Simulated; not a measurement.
Pa48+, 43 electrons, occupied as [Kr] 4d7. All-electron calculation, scalar-relativistic Kohn-Sham, LDA (Slater exchange, VWN5 correlation), spin-polarised, spherical densities, finite nucleus; open shells are filled with parallel spins first (spin-orbit coupling, left out, can overturn this in heavy ions); Fermi nuclear charge, rms radius 5.6995 fm. Program: a radial shooting solver on a logarithmic mesh with Libxc functionals.

Unscreened Slater integrals over Kohn-Sham orbitals (eV). They are taken over the spin-up orbitals. Empty in this configuration: 5s.

F0(4d,4d): 76.769
F2(4d,4d): 39.028
F4(4d,4d): 26.603
F0(4d,4p): 76.507
F2(4d,4p): 39.065
G1(4d,4p): 48.469
G3(4d,4p): 31.095
F0(4d,4s): 78.334
G2(4d,4s): 38.987
F0(4d,5s): 54.572
G2(4d,5s): 6.3853
F0(4p,4p): 76.482
F2(4p,4p): 39.701
F0(4p,4s): 78.249
G1(4p,4s): 52.415
F0(4p,5s): 54.532
G1(4p,5s): 5.7262
F0(4s,4s): 80.232
F0(4s,5s): 55.118
G0(4s,5s): 4.2112
F0(5s,5s): 46.175

Derived for the open shells (J is the average intra-shell exchange parameter used in DFT+U). 4d: Racah B = F2/49 - 5 F4/441 = 0.4949 eV, C = 35 F4/441 = 2.111 eV, C/B = 4.27, F4/F2 = 0.682, J = (F2 + F4)/14 = 4.688 eV.

The run behind this took 0.18 s on one thread (processor not recorded).
